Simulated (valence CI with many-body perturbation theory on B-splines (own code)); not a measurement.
## Forbidden lines of Lr⁶⁴⁺

Level of theory: configuration interaction combined with many-body perturbation theory (CI+MBPT): three valence electrons over a frozen Dirac-Fock core [Kr], a basis of 9 s, 9 p, 10 d, 8 f, 5 g, 3 h, 1 i functions for each j, with the one-electron correlation potential Σ1, the two-electron term Σ2, the three-electron term Σ3, Breit, model QED; selected CI, second order for the rest (own B-spline code, finite nucleus).

The last digits are not significant, and no measured levels were compared; by estimate large intervals hold to a few tenths of a per cent, small ones and those within an open d or f shell to about a per cent. The list stops below the first excitations out of the core. Only levels of the ground parity were solved; by the run's estimate the other parity begins above the list, which can be wrong where configurations are misplaced.

Lines 1 to 31 of 31 in falling wavelength, among levels below 1769800 cm⁻¹, chosen from the decays that carry over 1 % of a level's rate. Wavelengths and rates use the calculated energies. Electric multipoles are in the length gauge, E1 and E2 with the static RPA response of the core. S is in atomic units (e²a₀⁴ for E2 and M2, e²a₀⁶ for E3), for M1 in squared Bohr magnetons. Weak lines are less certain than strong ones. Lines between different terms over intervals too small for the method are left out, as are lines whose strength nearly cancels. The highest levels of a list are the least certain.

Levels are named by their leading jj configuration (3d3/2^4 stands for four electrons in 3d with j = 3/2), which in mixed levels can hold well under half, so a name can repeat and another be missing. Letters in brackets count levels of one name in rising energy.

```csv
λ vac (Å),Upper,Lower,Type,A (s⁻¹),S (a.u.)
1935,(4d3/2^2 4d5/2) J=9/2,(4d3/2^2 4d5/2) J=5/2 [a],E2,1.93e-04,4.68e-05
1818,(4d3/2^2 4d5/2) J=7/2,(4d3/2^2 4d5/2) J=5/2 [a],M1,1.54e+03,2.74e+00
139.4,(4d3/2 4d5/2^2) J=3/2,(4d3/2^2 4d5/2) J=5/2 [b],M1,6.14e+05,2.47e-01
136.3,(4d3/2 4d5/2^2) J=5/2 [a],(4d3/2^2 4d5/2) J=5/2 [b],M1,2.93e+06,1.65e+00
127.4,(4d3/2 4d5/2^2) J=7/2 [b],(4d3/2^2 4d5/2) J=5/2 [b],M1,9.65e+05,5.92e-01
126.9,(4d3/2 4d5/2^2) J=5/2 [b],(4d3/2^2 4d5/2) J=5/2 [b],M1,3.54e+06,1.61e+00
126.3,(4d3/2 4d5/2^2) J=7/2 [a],(4d3/2^2 4d5/2) J=7/2,M1,3.52e+06,2.10e+00
124.5,(4d3/2^2 4d5/2) J=5/2 [a],(4d3/2^3) J=3/2,M1,1.10e+07,4.70e+00
122.0,(4d3/2 4d5/2^2) J=9/2,(4d3/2^2 4d5/2) J=7/2,M1,3.89e+06,2.62e+00
121.5,(4d3/2 4d5/2^2) J=9/2,(4d3/2^2 4d5/2) J=9/2,M1,6.88e+06,4.58e+00
120.5,(4d3/2^2 4d5/2) J=3/2,(4d3/2^3) J=3/2,M1,8.47e+06,2.20e+00
119.1,(4d3/2 4d5/2^2) J=3/2,(4d3/2^2 4d5/2) J=1/2,M1,2.08e+06,5.19e-01
118.1,(4d3/2 4d5/2^2) J=7/2 [a],(4d3/2^2 4d5/2) J=5/2 [a],M1,1.46e+07,7.13e+00
116.8,(4d3/2 4d5/2^2) J=1/2,(4d3/2^2 4d5/2) J=1/2,M1,1.24e+07,1.47e+00
116.8,(4d3/2 4d5/2^2) J=5/2 [a],(4d3/2^2 4d5/2) J=7/2,M1,4.27e+05,1.51e-01
116.5,(4d3/2^2 4d5/2) J=7/2,(4d3/2^3) J=3/2,E2,1.53e+04,2.34e-03
116.4,(4d3/2^2 4d5/2) J=1/2,(4d3/2^3) J=3/2,M1,3.11e+06,3.64e-01
116.4,(4d3/2^2 4d5/2) J=1/2,(4d3/2^3) J=3/2,E2,3.65e+04,1.40e-03
115.1,(4d3/2 4d5/2^2) J=3/2,(4d3/2^2 4d5/2) J=3/2,M1,1.18e+07,2.67e+00
115.0,(4d3/2 4d5/2^2) J=11/2,(4d3/2^2 4d5/2) J=9/2,M1,4.01e+06,2.72e+00
113.1,(4d3/2 4d5/2^2) J=1/2,(4d3/2^2 4d5/2) J=3/2,M1,8.40e+05,9.00e-02
113.0,(4d3/2 4d5/2^2) J=5/2 [a],(4d3/2^2 4d5/2) J=3/2,M1,6.99e+06,2.25e+00
111.7,(4d3/2 4d5/2^2) J=3/2,(4d3/2^2 4d5/2) J=5/2 [a],M1,4.94e+06,1.02e+00
110.2,(4d3/2 4d5/2^2) J=7/2 [b],(4d3/2^2 4d5/2) J=7/2,M1,2.18e+06,8.63e-01
109.8,(4d3/2 4d5/2^2) J=5/2 [b],(4d3/2^2 4d5/2) J=7/2,M1,2.91e+06,8.55e-01
109.8,(4d3/2 4d5/2^2) J=7/2 [b],(4d3/2^2 4d5/2) J=9/2,M1,1.64e+06,6.44e-01
109.7,(4d3/2 4d5/2^2) J=5/2 [a],(4d3/2^2 4d5/2) J=5/2 [a],M1,1.21e+06,3.54e-01
103.9,(4d3/2 4d5/2^2) J=7/2 [b],(4d3/2^2 4d5/2) J=5/2 [a],M1,2.84e+05,9.43e-02
103.5,(4d3/2 4d5/2^2) J=5/2 [b],(4d3/2^2 4d5/2) J=5/2 [a],M1,2.07e+05,5.12e-02
101.9,(4d3/2^2 4d5/2) J=5/2 [b],(4d3/2^3) J=3/2,M1,6.46e+05,1.52e-01
101.9,(4d3/2^2 4d5/2) J=5/2 [b],(4d3/2^3) J=3/2,E2,1.55e+04,9.10e-04
```

The run behind this took 47 s of wall time on one thread of Arm Neoverse V2. The host was shared with other jobs, which can slow a run.
